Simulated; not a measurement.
Consider the cleavage of the Si–Si bond: `N[SiH2][SiH](F)Br` + `O=CO` → `O=CO[SiH](F)Br` + `N[SiH3]`.

Isolated molecules relaxed with PBE0-D4/def2-TZVP; ΔE leaves out vibrations. CCSD(T)/CBS is the MP2 limit (def2-TZVPP, def2-QZVPP) plus CCSD(T) − MP2 in def2-TZVPP, frozen cores. This one scheme is used for every species. For Br outer-core shells are correlated without core-valence functions, which leaves a few kJ/mol of doubt a bond. Scalar relativity is left out up to krypton. Each species was taken in one conformer, which may not be the lowest.

| level | ΔE (kJ/mol) |
| --- | --- |
| CCSD(T)/def2-TZVPP | -100.2 |
| SCS-MP2/def2-QZVPP | -107.5 |
| HF/CBS(def2) | -118.7 |
| CCSD/CBS(def2) | -100.0 |

(1) What does CCSD(T)/CBS give? (Best estimate.)

Largest T1 diagnostic among the species: 0.016.

Answers

(1) Computed: -97.9 kJ/mol. The listed levels differ from it by -2.3, -9.6, -20.8, -2.1 kJ/mol.

From PBE to PBE0 (25 % exact exchange), in def2-TZVPP and without D4, ΔE moves by −8.7 kJ/mol. In def2-TZVPP, CCSD(T) changes the Hartree–Fock value by +15.9 kJ/mol (the triples alone add +2.1 kJ/mol) and MP2 changes it by +10.5 kJ/mol.

CCSD(T)/CBS has its own doubt, a few kJ/mol and more with outer-core shells, so smaller differences from it don't rank the levels.

Wall times of runs on species here (5 to 10 atoms): PBE0-D4/def2-TZVPP single point (4 runs), 0.6 to 4.2 s each; PBE0-D4/def2-TZVP relaxation (4 runs), 4 to 62 s each; PBE0-D4/def2-TZVP vibrational analysis (2 runs), 15 to 51 s each; CCSD(T)/def2-QZVPP single point (2 runs), 49 s to 8 min each. They ran on 2 to 4 threads of various AMD EPYC and Arm Neoverse processors. The hosts were shared, and the program was a development build.
